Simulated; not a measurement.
Reactions of `CC=C(F)C=S`.

Isolated molecules relaxed with PBE0-D4/def2-TZVP; ΔE leaves out vibrations. CCSD(T)/CBS adds triple-zeta CCSD(T) − MP2 to the extrapolated MP2 energy (def2 sets, frozen cores). This one scheme is used for every species, atoms too. Double bonds are as drawn, so ΔE can hold a change between cis and trans. Functionals use def2-TZVPP. No spin–orbit coupling; open shells (•) take unrestricted orbitals. Spin–orbit coupling would lower the free atoms: a little for C, F, S. For Se outer-core shells are correlated without core-valence functions, so the limit isn't a true one: a few kJ/mol of doubt a bond, and 10 to 20 or more in all where bonds break to atoms. Scalar relativity is left out up to krypton. Each species was taken in one conformer, which may not be the lowest.

```csv
reaction,CCSD(T)/CBS(def2) (kcal/mol)
`C/C=C(\F)C=S` → `F/C=C1\CCS1`,5.4
`C/C=C(\F)C=S` + `[OH][AlH2]` → `[AlH2][O]C=S` + `C/C=C\F`,?
`C/C=C(\F)C=S` + CH₃SH → `C/C=C(\F)CS` + `C=S`,6.0
`C/C=C(\F)C=S` + `CCN` → `CCNC=S` + `C/C=C\F`,?
`C/C=C(\F)C=S` + H₂Se → `C/C=C(\F)[SeH]` + `C=S`,11.8
`C/C=C(\F)C=S` → 4 C• + F• + 5 H• + S•,1080.8
```

Fill in the missing values. (Estimate.)

The program gave: `C/C=C(\F)C=S` + `[OH][AlH2]` → `[AlH2][O]C=S` + `C/C=C\F`: +7.7 kcal/mol; `C/C=C(\F)C=S` + `CCN` → `CCNC=S` + `C/C=C\F`: -8.9 kcal/mol.

Largest T1 diagnostic: 0.018, for `[AlH2][O]C=S`.

Wall times of runs on species here (3 to 13 atoms): PBE0-D4/def2-TZVPP single point (12 runs), 0.35 to 3.7 s each on 2 to 4 threads, plus one NVIDIA H100 GPU for one of the runs; PBE0-D4/def2-TZVP vibrational analysis (7 runs), 4.5 s to 2 min each on 2 to 4 threads. They ran on various AMD EPYC, Arm Neoverse and Intel Xeon processors (where recorded). Some hosts and some GPUs were shared with other jobs. The program was a development build.
